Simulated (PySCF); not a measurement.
Intended: H11Si6, charge +1, singlet, at a GFN2-xTB geometry (a state made from the parent by changing its charge), MN15/STO-3G (PySCF).

Input for PySCF:
```python
from pyscf import gto, scf, dft

mol = gto.M(
    atom='''
Si   -2.04901802    0.20072302    0.80734284
Si   -0.95959019    2.03505741   -0.20882955
Si    1.35409127    1.81175111    0.22204563
Si    2.18719189   -0.30706964   -0.38802803
Si    0.48168082   -1.77185098   -1.07650736
Si   -1.10397045   -1.97047757    0.66781326
H    -3.30465148    0.44636898    1.53445020
H    -1.66889464    3.27551364    0.12877108
H    -1.29129004    1.77671989   -1.62266083
H     1.45942210    1.99539416    1.67885026
H     2.05151611    2.94815892   -0.38010287
H     3.24661073   -0.18574498
H     2.80793947   -0.90364965    0.80277078
H     0.88546617   -3.09670735   -1.54444182
H    -0.28542767   -1.16915230   -2.18511118
H    -0.45712461   -2.10108139    1.98596342
H    -2.18896105   -2.95968697    0.65828942
''',
    basis='sto-3g',
    charge=1,
    verbose=4,
)

mf = dft.RKS(mol)
mf.xc = 'mn15'
mf.kernel()
```

What the program printed (banner, timings and long lists left out):

```
Traceback (most recent call last):
  File "input.py", line 3, in <module>
  File "site-packages/pyscf/gto/mole.py", line 119, in M
  File "site-packages/pyscf/gto/mole.py", line 2558, in build
  File "site-packages/pyscf/gto/mole.py", line 394, in format_atom
  File "site-packages/pyscf/gto/mole.py", line 394, in <listcomp>
  File "site-packages/pyscf/gto/mole.py", line 372, in str2atm
ValueError: Coordinates error in H     3.24661073   -0.18574498
```

Task: What went wrong, and how is it mended?

Result: The z coordinate of atom 12 was lost. The program stops before any SCF cycle: `ValueError: Coordinates error in H     3.24661073   -0.18574498`. Mend: give three coordinates.
```diff
-H     3.24661073   -0.18574498
+H     3.24661073   -0.18574498   -1.39049341
```
The mended run converges to -1718.14755 Eh.
